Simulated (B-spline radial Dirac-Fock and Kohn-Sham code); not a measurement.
Level of theory: Dirac-Fock energy differences between relaxed states, corrected for Breit and QED terms; a radial atomic solver. Free atoms and ions in their tabulated ground configurations, energies from the vacuum level.

Question: Order these levels by binding energy, lowest first.
A. Th³⁺ 4f7/2
B. Bk²⁺ 5p3/2
C. Fr⁵⁺ 4f7/2
D. Re⁷⁺ 4f7/2
E. Es³⁺ 5d5/2
F. No⁺ 5p3/2

Answer: D (149.4 eV), E (170.6 eV), B (269.3 eV), F (308.4 eV), C (314.7 eV), A (362.7 eV).

Values without a named source are computed, but for edge energies of neutral atoms, which are taken from tables.
